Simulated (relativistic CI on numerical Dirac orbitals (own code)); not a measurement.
Inner-shell lines of Tb LII

Calculated at this level of theory: Dirac-Coulomb-Breit CI, orbitals from a KLI potential per configuration, model QED, unscaled Slater integrals (own radial code, finite nucleus).

Configurations in the expansion (outside the closed core 2s2 2p6): 1s2 3s2 3p2, 1s 3s2 3p3, 1s 3s2 3p2 4p, 1s 3s 3p4, 1s2 3s 3p3, 1s 3s 3p3 4p. Levels of other configurations are missing.

The table holds the strongest lines. The upper levels have an inner-shell vacancy. Auger decay, open to those above the ionisation limit, is not computed, and radiative decays to configurations outside the model are missing too. Absolute energies can be off by a few tenths of a per cent, so close lines can change order. LS names give the leading component, which can be well under half, for lower levels too. Brackets number the levels in order of energy.

| λ (Å) | Upper | Lower | A (s⁻¹) | gA (s⁻¹) |
| --- | --- | --- | --- | --- |
| 0.243519 | 1s 3s2 3p3 3P°_2 [16] | 1s2 3s2 3p2 1D_2 [3] | 9.99e+14 | 5.00e+15 |
| 0.243515 | 1s 3s2 3p3 5S°_2 [18] | 1s2 3s2 3p2 3P_2 [6] | 7.90e+14 | 3.95e+15 |
| 0.243478 | 1s 3s2 3p3 3P°_2 [16] | 1s2 3s2 3p2 3P_1 [2] | 1.05e+15 | 5.27e+15 |
| 0.243473 | 1s 3s2 3p3 3D°_3 [19] | 1s2 3s2 3p2 3P_2 [6] | 1.41e+15 | 9.90e+15 |
| 0.243469 | 1s 3s2 3p3 1P°_1 [17] | 1s2 3s2 3p2 1D_2 [3] | 1.86e+15 | 5.57e+15 |
| 0.243467 | 1s 3s2 3p3 3S°_1 [20] | 1s2 3s2 3p2 3P_2 [6] | 1.48e+15 | 4.44e+15 |
| 0.243405 | 1s 3s2 3p3 1D°_2 [21] | 1s2 3s2 3p2 3P_2 [6] | 7.00e+14 | 3.50e+15 |
| 0.242635 | 1s 3s 3p4 5P_3 [24] | 1s2 3s 3p3 3P°_2 [4] | 9.61e+14 | 6.73e+15 |
| 0.24256 | 1s 3s2 3p3 3D°_3 [19] | 1s2 3s2 3p2 1D_2 [3] | 8.09e+14 | 5.66e+15 |
| 0.242549 | 1s 3s2 3p3 1P°_1 [17] | 1s2 3s2 3p2 3P_0 [1] | 2.95e+15 | 8.85e+15 |
| 0.242545 | 1s 3s 3p4 3D_1 [27] | 1s2 3s 3p3 3D°_1 [5] | 4.08e+15 | 1.22e+16 |
| 0.242533 | 1s 3s 3p4 3P_2 [28] | 1s2 3s 3p3 3D°_1 [5] | 6.36e+14 | 3.18e+15 |
| 0.242522 | 1s 3s 3p4 3P_2 [25] | 1s2 3s 3p3 3P°_2 [4] | 3.78e+15 | 1.89e+16 |
| 0.242513 | 1s 3s2 3p3 3S°_1 [20] | 1s2 3s2 3p2 3P_1 [2] | 3.65e+15 | 1.09e+16 |
| 0.242492 | 1s 3s2 3p3 1D°_2 [21] | 1s2 3s2 3p2 1D_2 [3] | 3.60e+15 | 1.80e+16 |
| 0.242468 | 1s 3s2 3p3 3P°_1 [22] | 1s2 3s2 3p2 1D_2 [3] | 1.88e+15 | 5.65e+15 |
| 0.242466 | 1s 3s2 3p3 3P°_2 [30] | 1s2 3s2 3p2 3P_2 [6] | 2.36e+15 | 1.18e+16 |
| 0.242451 | 1s 3s 3p4 3S_1 [26] | 1s2 3s 3p3 3P°_2 [4] | 1.97e+15 | 5.91e+15 |
| 0.242451 | 1s 3s2 3p3 1D°_2 [21] | 1s2 3s2 3p2 3P_1 [2] | 6.26e+14 | 3.13e+15 |
| 0.242421 | 1s 3s2 3p3 1P°_1 [31] | 1s2 3s2 3p2 3P_2 [6] | 3.64e+15 | 1.09e+16 |
| 0.23335 | 1s 3s 3p3 4p 5P_3 [69] | 1s2 3s 3p3 3P°_2 [4] | 4.87e+14 | 3.41e+15 |
| 0.23326 | 1s 3s2 3p2 4p 3D°_3 [48] | 1s2 3s2 3p2 1D_2 [3] | 4.96e+14 | 3.47e+15 |
| 0.233177 | 1s 3s2 3p2 4p 3D°_3 [81] | 1s2 3s2 3p2 3P_2 [6] | 5.06e+14 | 3.54e+15 |
| 0.232978 | 1s 3s 3p3 4p 5P_2 [77] | 1s2 3s 3p3 3P°_2 [4] | 5.96e+14 | 2.98e+15 |
| 0.232964 | 1s 3s 3p3 4p 5P_3 [78] | 1s2 3s 3p3 3P°_2 [4] | 5.86e+14 | 4.10e+15 |
| 0.232944 | 1s 3s 3p3 4p 5P_1 [79] | 1s2 3s 3p3 3P°_2 [4] | 1.10e+15 | 3.30e+15 |
| 0.232906 | 1s 3s 3p3 4p 3P_1 [93] | 1s2 3s 3p3 3D°_1 [5] | 9.19e+14 | 2.76e+15 |
| 0.2329 | 1s 3s2 3p2 4p 3D°_1 [45] | 1s2 3s2 3p2 3P_0 [1] | 1.15e+15 | 3.46e+15 |
| 0.232895 | 1s 3s 3p3 4p 5P_3 [82] | 1s2 3s 3p3 3P°_2 [4] | 4.83e+14 | 3.38e+15 |
| 0.232867 | 1s 3s2 3p2 4p 3D°_3 [62] | 1s2 3s2 3p2 1D_2 [3] | 5.53e+14 | 3.87e+15 |
| 0.232857 | 1s 3s2 3p2 4p 3P°_2 [59] | 1s2 3s2 3p2 3P_1 [2] | 7.31e+14 | 3.66e+15 |
| 0.23284 | 1s 3s2 3p2 4p 3D°_3 [64] | 1s2 3s2 3p2 1D_2 [3] | 6.00e+14 | 4.20e+15 |
| 0.232813 | 1s 3s2 3p2 4p 3D°_2 [65] | 1s2 3s2 3p2 1D_2 [3] | 5.95e+14 | 2.98e+15 |
| 0.232807 | 1s 3s2 3p2 4p 3P°_2 [99] | 1s2 3s2 3p2 3P_2 [6] | 1.05e+15 | 5.24e+15 |
| 0.232795 | 1s 3s2 3p2 4p 3D°_3 [102] | 1s2 3s2 3p2 3P_2 [6] | 8.39e+14 | 5.87e+15 |

The run behind this needed 0.5 s of wall time on one thread (processor not recorded).
